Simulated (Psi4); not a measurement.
C3H4BrF (SMILES C/C(F)=C\Br), singlet, geometry from GFN2-xTB.

Psi4 was given this input:
```
memory 2 GB

molecule mol {
0 1
  C    -1.895267    0.235022    0.973222
  C    -0.651549    1.017133    0.767899
  F    -0.682702    2.239649    1.347877
  C     0.456751    0.697598    0.114511
  Br    0.686444   -0.953438   -0.754338
  H    -2.070131    0.101130    2.040754
  H    -1.826241   -0.735491    0.492594
  H    -2.743447    0.784303    0.564551
  H     1.299002    1.365031    0.039231
}

set basis cc-pvdz
set reference rks

energy('cam-b3lyp')
print_variables()
```

Q: What does this run give for the number of basis functions, nuclear repulsion energy, dipole moment, total energy?

A: 
number of basis functions: 103
nuclear repulsion energy: 306.2600 Eh
dipole moment: 0.97 D
total energy: -2790.5822 Eh

Q: Roughly what does it cost on one core?

A: about 25 core-seconds (a rough figure).
